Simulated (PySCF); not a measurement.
Compound: ZrCp2Cl2, C10H10Cl2Zr (singlet state).
Geometry (PBE0-D3(BJ)/def2-SVP, Å), atoms numbered from 1 in this order:
```xyz
23
C10H10Cl2Zr angstrom
Zr     0.681   -0.035   -0.001
C     -1.337    0.230    1.470
C     -0.412    1.216    1.878
C      0.702    0.556    2.463
C      0.472   -0.830    2.396
C     -0.778   -1.041    1.759
H     -2.308    0.412    1.014
H     -0.530    2.294    1.771
H      1.595    1.042    2.852
H      1.157   -1.609    2.725
H     -1.238   -2.008    1.557
C     -1.205   -0.610   -1.534
C     -0.057   -1.184   -2.121
C      0.805   -0.133   -2.521
C      0.174    1.093   -2.210
C     -1.059    0.806   -1.583
H     -2.060   -1.154   -1.135
H      0.152   -2.248   -2.214
H      1.791   -0.251   -2.966
H      0.590    2.084   -2.378
H     -1.782    1.541   -1.232
Cl     2.313    1.742   -0.007
Cl     2.193   -1.923   -0.004
```

Method: PySCF 2.14.0, PBE0-D3(BJ)/def2-SVP geometry optimisation, gas phase, def2 core potentials past Kr.

Take the most abundant isotopes and a rigid rotor. The values belong to one conformer.

What are A, B and C (MHz)?

Ia = 729.72, Ib = 887.47, Ic = 920.38 u·Å²; 505379 MHz·u·Å²/I gives A = 692.6, B = 569.5, C = 549.1 MHz.

What kind of rotor is it?

An asymmetric top. Ray's parameter κ = (2B − A − C)/(A − C) = -0.716; −1 is the prolate and +1 the oblate limit.

What does the inertial defect say?

Not planar: Δ = Ic − Ia − Ib = -696.80 u·Å². For a rigid frame Δ = −2 Σ m c², so Σ m c² = 348.40 u·Å² lies off the ab plane: 26.53 from hydrogen and 321.88 from heavier atoms. The atom farthest from that plane is 2.22 Å away.

Give the other two planar moments, Paa and Pbb, and the rms extents of the mass along the axes.

Paa = Σ m a² = (Ib + Ic − Ia)/2 = 539.07 and Pbb = Σ m b² = (Ia + Ic − Ib)/2 = 381.32 u·Å². With the mass M = 289.92 u, the rms extents √(P/M) along a, b and c are 1.36, 1.15, 1.10 Å.

Where do the levels up to J = 5 lie, in cm⁻¹?

Above 0(0,0):
J = 1: 1(0,1) 0.0373, 1(1,1) 0.0414, 1(1,0) 0.0421
J = 2: 2(0,2) 0.1119, 2(1,2) 0.1154, 2(1,1) 0.1174, 2(2,1) 0.1297, 2(2,0) 0.1298
J = 3: 3(0,3) 0.2235, 3(1,3) 0.2262, 3(1,2) 0.2303, 3(2,2) 0.2417, 3(2,1) 0.2420, 3(3,1) 0.2639, 3(3,0) 0.2639
J = 4: 4(0,4) 0.3720, 4(1,4) 0.3740, 4(1,3) 0.3807, 4(2,3) 0.3908, 4(2,2) 0.3919, 4(3,2) 0.4133, 4(3,1) 0.4133, 4(4,1) 0.4443, 4(4,0) 0.4443
J = 5: 5(0,5) 0.5572, 5(1,5) 0.5585, 5(1,4) 0.5686, 5(2,4) 0.5772, 5(2,3) 0.5796, 5(3,3) 0.6001, 5(3,2) 0.6002, 5(4,2) 0.6310, 5(4,1) 0.6310, 5(5,1) 0.6709, 5(5,0) 0.6709
The levels of one J sum to (2J + 1)J(J + 1)(A + B + C)/3.

Which lines would a microwave search look for?

The dipole components are |μa| = 0.04 D, |μb| = 4.55 D, |μc| = 0.22 D. Intensities carry the squares of the components, which stand as 0.00 : 1.00 : 0.00 (a : b : c). Some lines, for components of 0.1 D or more:

```
type  branch         J(Ka,Kc)   MHz  lower level (cm⁻¹)
   c       Q  3(2,2) ← 3(1,2)   340               0.230
   b       Q  3(2,1) ← 3(1,2)   352               0.230
   c       Q  2(2,1) ← 2(1,1)   369               0.117
   b       Q  2(2,0) ← 2(1,1)   372               0.117
   b       Q  2(2,1) ← 2(1,2)   430               0.115
   b       Q  3(2,2) ← 3(1,3)   462               0.226
   c       Q  3(3,1) ← 3(2,1)   656               0.242
   b       Q  3(3,0) ← 3(2,1)   657               0.242
   b       Q  3(3,1) ← 3(2,2)   668               0.242
   b       R  1(1,1) ← 0(0,0)  1242               0.000
   c       R  1(1,0) ← 0(0,0)  1262               0.000
   b       R  2(1,2) ← 1(0,1)  2340               0.037
   c       R  2(1,1) ← 1(0,1)  2401               0.037
   b       R  2(2,1) ← 1(1,0)  2627               0.042
   c       R  2(2,0) ← 1(1,0)  2629               0.042
   b       R  2(2,0) ← 1(1,1)  2649               0.041
   b       R  3(1,2) ← 2(2,1)  3015               0.130
   b       R  3(0,3) ← 2(1,2)  3242               0.115
   b       R  3(1,3) ← 2(0,2)  3429               0.112
   c       R  3(1,2) ← 2(0,2)  3551               0.112
   b       R  3(2,2) ← 2(1,1)  3725               0.117
   c       R  3(2,1) ← 2(1,1)  3736               0.117
   c       R  3(2,2) ← 2(1,2)  3786               0.115
   b       R  3(2,1) ← 2(1,2)  3798               0.115
   b       R  3(3,1) ← 2(2,0)  4021               0.130
   c       R  3(3,0) ← 2(2,0)  4021               0.130
   c       R  3(3,1) ← 2(2,1)  4023               0.130
   b       R  3(3,0) ← 2(2,1)  4024               0.130
```

PBE0-D3(BJ)/def2-SVP frequencies: not computed here. Zero-point vibration and centrifugal distortion are left out. Quadrupole hyperfine structure (35Cl) is left out.

Run time: the PBE0-D3(BJ)/def2-SVP geometry optimisation behind this (23 atoms in its input) took 21 min of wall time on one thread of Intel Xeon Platinum 8259CL, with a peak memory of 1.8 GiB. The host was shared, so the time is rough.
